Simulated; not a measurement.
Total energies of [Cu(dth)(H2O)2]2+ (C₄H₁₄CuO₂S₂²⁺) from the program at r2SCAN-D4/def2-TZVP, gas phase (1 Eh = 27.2114 eV = 2625.5 kJ/mol). The reference geometry is relaxed at PBE-D4/def2-SVP.

Cartesian coordinates in Å:
```
Cu 0.025 -1.190 -0.281
S 0.920 0.116 1.441
C 2.620 0.414 0.862
C 0.072 1.731 1.192
C -0.146 2.079 -0.268
S -0.927 0.721 -1.236
C -2.637 0.660 -0.613
H 3.122 1.056 1.613
H 3.116 -0.575 0.838
H 2.654 0.887 -0.138
H 0.680 2.504 1.711
H -0.875 1.634 1.762
H 0.798 2.293 -0.809
H -0.792 2.976 -0.383
H -2.688 0.629 0.492
H -3.092 -0.249 -1.048
H -3.167 1.554 -1.001
O -1.003 -2.348 -1.617
H -1.010 -2.237 -2.591
H -1.358 -3.243 -1.436
O 1.111 -2.784 0.386
H 1.437 -3.512 -0.183
H 1.140 -3.116 1.307
```

```tsv
state	geometry	energy (Eh)
charge 2 doublet	reference	-2747.60836
charge 3 singlet	reference	-2746.99944
charge 1 singlet	reference	-2747.98030
charge 2 quartet	relaxed at PBE-D4/def2-SVP	-2747.48998
```

Other spin states of the ions weren't run at this level and may lie lower.

Work out the vertical ionisation energy to the singlet.

E(charge 3 singlet) − E(charge 2 doublet) = -2746.99944 − (-2747.60836) = 0.60892 Eh = 16.57 eV. For comparison, −ε of the highest occupied level of the spin that leaves is 14.07 eV at this level, 2.50 eV less.

Work out the vertical electron affinity, to the singlet.

E(charge 2 doublet) − E(charge 1 singlet) = -2747.60836 − (-2747.98030) = 0.37194 Eh = 10.12 eV.

Give the fundamental gap IE − EA, the Mulliken electronegativity (IE + EA)/2 and the hardness (IE − EA)/2.

From the values in Eh: IE − EA = 0.60892 − 0.37194 = 0.23698 Eh = 6.45 eV; (IE + EA)/2 = 13.35 eV; (IE − EA)/2 = 3.22 eV.

Which of the charge 2 states is lowest, and how far above it are the others?

The doublet. quartet: -2747.48998 − (-2747.60836) = 0.11838 Eh = 310.8 kJ/mol. The quartet has fallen apart, so its energy is that of loose fragments and no spin gap. The quartet differs in its bonds from the reference.

Time and hardware: 4 timed runs behind this (r2SCAN-D4/def2-TZVP single point; inputs of 23 atoms) took 12 to 27 s of wall time each, on 4 threads of Intel Xeon Platinum 8488C. Launch command: `dft run in.yaml --threads 4 --pin off --events-out ev --progress --plain --max-ram 9574MiB`. The hosts were shared, so the times are rough. The program was a development build.
